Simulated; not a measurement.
Ideal-gas functions of CH$_{3}$ClFNbS (`[CH3][Nb]([F])(=[S])[Cl]`) at 500 K and 1 bar, from a frequency run at PBE0-D4/def2-TZVP.

Molar mass 194.46 g/mol, point group C1 (symmetry number 1), electronic degeneracy 1, moments of inertia 229.962, 319.064, 369.044 u Å². Harmonic wavenumbers (cm⁻¹, unscaled): 122, 132, 136, 159, 174, 189, 421, 529, 552, 574, 636, 709, 1184, 1398, 1405, 3022, 3117, 3133.

Use S(trans) = R[1.5 ln M + 2.5 ln T − 1.1517]; rotational temperatures θ = 24.2544 K / I; S(rot) = R[ln(√π/σ · √(T³/θAθBθC)) + 1.5]; for each mode x = 1.438777 ν̃/T, S = R[x/(eˣ − 1) − ln(1 − e⁻ˣ)] and H = RT x/(eˣ − 1); 1 cm⁻¹ = 0.0119627 kJ/mol; R = 8.31446 J/(mol·K).

Problem. By hand: the entropy, in J/(mol·K).

Solution. Translation 185.3. Rotation: θ = 0.1055, 0.076, 0.0657 K, giving 126.1. Vibration, mode by mode: 17.06, 16.41, 16.17, 14.89, 14.15, 13.48, 7.21, 5.58, 5.29, 5.03, 4.36, 3.69, 1.25, 0.76, 0.75, 0.01, 0.01, 0.01, in all 126.1. Electronic 0.0. Sum 437.5 J/(mol·K).

Problem. By hand: H − E and G − E in kJ/mol, counted from the electronic energy.

Solution. Zero-point energy ½ × 17592 × 0.0119627 = 105.2; thermal vibration 30.9; translation, rotation and pV give 4 RT = 16.6. H − E = 152.7 kJ/mol, and G − E = 152.7 − 500 × 437.5/1000 = -66.1 kJ/mol.

Vibration gives 29 % of the entropy, 49.6 J/(mol·K) of it from the modes under 150 cm⁻¹: soft modes count most, and the harmonic formula is weakest for them. The sum counts one conformer and one mirror image; others add a mixing term.

Wall-clock times of runs on this molecule (8 atoms): PBE0-D4/def2-TZVP relaxation, 27 s; PBE0-D4/def2-TZVP vibrational analysis, 2.2 min. They ran on 4 threads of Arm Neoverse V1. The hosts were shared with other jobs. The program was a development build.
